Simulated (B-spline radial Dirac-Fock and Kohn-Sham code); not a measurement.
## Diagram lines of Pu⁺

System: the Pu⁺ ion, [Rn] 5f6 6d1 (an excited configuration).

The computed values come from a radial atomic solver: multi-electron Dirac-Fock with separately optimised hole states, Breit and Lamb-shift corrections added in first order. A line energy is the difference of two single-hole energies; the list is a selection of electric-dipole transitions between resolved j subshells. Correlation energy is missing from these numbers.

```
 line  energy (keV)  wavelength (Å)
 Kβ2'       120.651         0.10276
Kβ2''       120.389         0.10299
  Kβ1       117.208         0.10578
  Kβ3       116.224         0.10668
  Kα1       103.725         0.11953
  Kα2        99.515         0.12459
  Lγ4        22.889         0.54167
  Lγ6        22.149         0.55978
  Lγ3        21.983         0.56401
  Lγ2        21.721         0.57080
  Lγ1        21.414         0.57900
  Lγ5        20.700         0.59896
```
